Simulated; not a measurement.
Th+, 89 electrons, occupied as [Rn] 6d1 7s2.

Method: scalar-relativistic Kohn-Sham, LDA (Slater exchange, Perdew-Wang correlation), spin-polarised, spherical densities, point nucleus; open shells are filled with parallel spins first (spin-orbit coupling, left out, can overturn this in heavy ions); hard spherical wall at 1.5 bohr; computed with a radial shooting solver on a logarithmic mesh with Libxc functionals.

Energy parts (hartree):
total: -26315.5800
kinetic: 31227.0614
electron-nucleus: -67536.0881
Hartree: 10447.2656
exchange-correlation: -453.8190

Orbitals (lengths in bohr, moments of r in powers of bohr; r(max) is where P^2 peaks):
orbital,occ.,eigenvalue (hartree),r(max),<r^4>
1s up,1,-4032.876,0.008444,2.197e-07
1s down,1,-4032.876,0.008444,2.197e-07
2s up,1,-741.1828,0.04995,0.00003047
2s down,1,-741.1710,0.04995,0.00003047
2p up,3,-618.7952,0.04245,0.00002721
2p down,3,-618.7848,0.04245,0.00002721
3s up,1,-180.0835,0.1413,0.001082
3s down,1,-180.0767,0.1413,0.001082
3p up,3,-145.9572,0.1436,0.001273
3p down,3,-145.9502,0.1436,0.001273
3d up,5,-115.3219,0.1173,0.0009829
3d down,5,-115.3124,0.1173,0.0009829
4s up,1,-40.04476,0.3158,0.02268
4s down,1,-40.03406,0.3158,0.02268
4p up,3,-28.97100,0.3371,0.03175
4p down,3,-28.96023,0.3371,0.03174
4d up,5,-17.48433,0.3414,0.04167
4d down,5,-17.47207,0.3414,0.04165
4f up,7,-5.15434,0.2999,0.05639
4f down,7,-5.14165,0.2999,0.05632
5s up,1,-4.75810,0.6793,0.4383
5s down,1,-4.73743,0.6794,0.4384
5p up,3,-1.55169,0.7618,0.6111
5p down,3,-1.53227,0.7621,0.6110
5d up,5,2.16554,0.8610,0.8062
5d down,5,2.18460,0.8611,0.8057
6s up,1,6.78255,1.128,1.280
6s down,1,6.80935,1.128,1.279
6p up,3,9.53173,1.164,1.276
6p down,3,9.56085,1.164,1.276
6d up,1,13.03948,1.194,1.222
6d down,0,13.06923,1.193,1.222
7s up,1,23.27742,1.278,1.259
7s down,1,23.29775,1.278,1.260
7p up,0,26.63782,1.289,1.233
7p down,0,26.65795,1.289,1.233
7d up,0,30.18654,1.298,1.184
7d down,0,30.20670,1.298,1.185

The highest occupied level is 7s down at 633.96 eV. The configuration is held as typed, so some empty levels lie below it. Summed over all electrons, <r^2> = 29.53 bohr^2, which gives a Langevin (diamagnetic) susceptibility term of -23.4 x 10^-6 cm^3/mol. The density falls to 0.001 e/bohr^3 at r = 1.49 bohr. The pressure on the wall is 338000 GPa. Spin moment in Bohr magnetons: 1.

The run behind this took 0.44 s of wall time on one thread (processor not recorded).
